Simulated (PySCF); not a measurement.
## Dipole moment and polarisability of B(NMe3)H3

B(NMe3)H3, C3H12BN.
Geometry (PBE0-D3(BJ)/def2-SVP, Å), atoms numbered from 1 in this order:
```
atom  x, y, z in Å
B1     0.0233    0.0104   -1.5913
N2    -0.0023   -0.0006    0.0500
C3     0.6376    1.2260    0.5504
C4    -1.3986   -0.0574    0.5112
C5     0.7306   -1.1790    0.5376
H6     0.6410    1.2421    1.6527
H7     0.0895    2.0940    0.1651
H8     1.6660    1.2682    0.1714
H9    -1.9358    0.8160    0.1222
H10   -1.8682   -0.9624    0.1075
H11   -1.4445   -0.0677    1.6126
H12    0.2588   -2.0821    0.1321
H13    1.7624   -1.1319    0.1694
H14    0.7252   -1.2133    1.6393
H15    1.2084    0.0405   -1.9042
H16   -0.5861    1.0203   -1.9259
H17   -0.5359   -1.0236   -1.9397
```

Level: wB97X-D/def2-SVPD (PySCF), static field, nuclei fixed, core orbitals frozen in the response. The polarisability tensor in these axes (au):

```
x   64.82  0.00 -0.02
y    0.00 64.81 -0.01
z   -0.02 -0.01 66.13
```

Problem. Diagonalise the tensor; give its mean and Δα, where Δα² is half the sum of the squared differences of the eigenvalues.

Solution. Principal values 64.81, 64.82 and 66.13 au; mean 65.25 au = 9.67 Å³ = 10.76 × 10⁻⁴⁰ C²·m²/J; Δα = 1.31 au (2 % of the mean).

Problem. What is the dipole moment, and where does it point?

Solution. (-0.08, -0.03, 5.01) D, 5.01 D in size, pointing from the negative to the positive side. Measured along this direction, the outermost atoms are H17, H15 and H16 at the negative end and H11, H14 and H6 at the positive end.

Problem. Rayleigh depolarisation ratio (linearly polarised light, static tensor)?

Solution. ρ = 3Δα²/(45ᾱ² + 4Δα²) = 5.2/(191614 + 6.9) = 2.7e-05.

Problem. Find the Langevin capture rate constant for H3O+ (19.018 u) meeting this molecule (73.106 u), k = 2.342 × 10⁻⁹ cm³/s × √(α in Å³ / reduced mass in u).

Solution. The reduced mass is 15.09 u, so k = 1.87 × 10⁻⁹ cm³/s. The formula leaves out the permanent dipole, which adds to the capture rate.

Problem. Molar refractivity from α?

Solution. Lorentz–Lorenz: R = (4π/3)N_A α = 2.5225 cm³/(mol·Å³) × 9.67 Å³ = 24.4 cm³/mol, in the limit of long wavelengths.

Problem. Refractivity n − 1 of an ideal gas of it at 273.15 K and 1 atm, from the electronic α?

Solution. N = p/kT = 2.6868 × 10¹⁹ cm⁻³, so n − 1 = 2π × N × 9.67 × 10⁻²⁴ cm³ = 1632 × 10⁻⁶ at long wavelengths.

Geometry: PBE0-D3(BJ)/def2-SVP; no solvent, vibrations or thermal averaging.

Timing: the TDDFT wB97X-D/def2-SVPD run behind this (17 atoms in its input) took 69 s on one thread of AMD EPYC, with a peak memory of 0.91 GiB. The host was shared with other jobs.
